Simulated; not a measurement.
Q: These are the eigenvalues of the occupied orbitals of an atom or ion with whole-number occupations (eV). All-electron calculation, scalar-relativistic Kohn-Sham, BLYP, spin-polarised, spherical densities, finite nucleus; Fermi nuclear charge, rms radius of each element as measured or else 0.836 A^(1/3) + 0.57 fm. Program: a radial shooting solver on a logarithmic mesh with Libxc functionals.

| orbital | eigenvalue |
|---|---|
| 1s down | -169885.5 |
| 1s up | -169885.5 |
| 2s up | -33828.84 |
| 2s down | -33828.74 |
| 2p up | -26222.84 |
| 2p down | -26222.75 |
| 3s up | -8949.591 |
| 3s down | -8949.559 |
| 3p up | -6904.968 |
| 3p down | -6904.935 |
| 3d up | -5538.083 |
| 3d down | -5538.018 |
| 4s up | -2489.459 |
| 4s down | -2489.380 |
| 4p up | -1826.382 |
| 4p down | -1826.311 |
| 4d up | -1305.640 |
| 4d down | -1305.555 |
| 4f up | -803.6077 |
| 4f down | -803.5271 |
| 5s up | -617.1647 |
| 5s down | -616.9691 |
| 5p up | -399.6819 |
| 5p down | -399.5117 |
| 5d up | -214.7532 |
| 5d down | -214.5857 |
| 6s up | -107.0811 |
| 6s down | -106.2179 |
| 6p up | -53.5599 |
| 6p down | -51.9458 |
| 5f up | -45.5018 |
| 5f down | -45.0739 |
| 7s up | -15.4306 |
| 7s down | -13.9172 |
| 6d up | -13.6157 |

Which element is it, and in what charge state? The configuration may be excited. Open shells, if any, are filled with parallel spins first.

A: Z = 107, bohrium, charge +1: Bh+ in [Rn] 5f14 6d4 7s2. The list shows which subshells hold electrons but not how many an open one holds; the 1s level, -6243.2 hartree, gives Z - s = 111.7 by -(Z - s)^2/2, which with screening and relativity narrows Z to a few neighbours, and the depths of the outer levels then fix element, charge and occupations together.

The calculation behind this took 0.36 s on one thread (processor not recorded).
